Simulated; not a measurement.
Harmonic frequencies (cm⁻¹) at PBE0-D4/def2-TZVP from the program: 86, 120, 124, 258, 272, 458, 595, 637, 821, 1550, 3559, 3665.

Each molecule was computed in one conformer, which needn't be the lowest.

(1) Which molecule is it?
A. `[SH][In]([SH])[Br]`
B. `C#[C][InH][Cl]`
C. `[NH2][In]([F])[Br]`
D. `[OH][In]([OH])[F]`

Answers

(1) C.

Wall times of runs on species here: PBE0-D4/def2-TZVP vibrational analysis (4 runs), 67 s to 1.9 min each. They ran on 2 to 4 threads of AMD EPYC 7R13 or Arm Neoverse V1 (where recorded). Some shared hosts; development build.
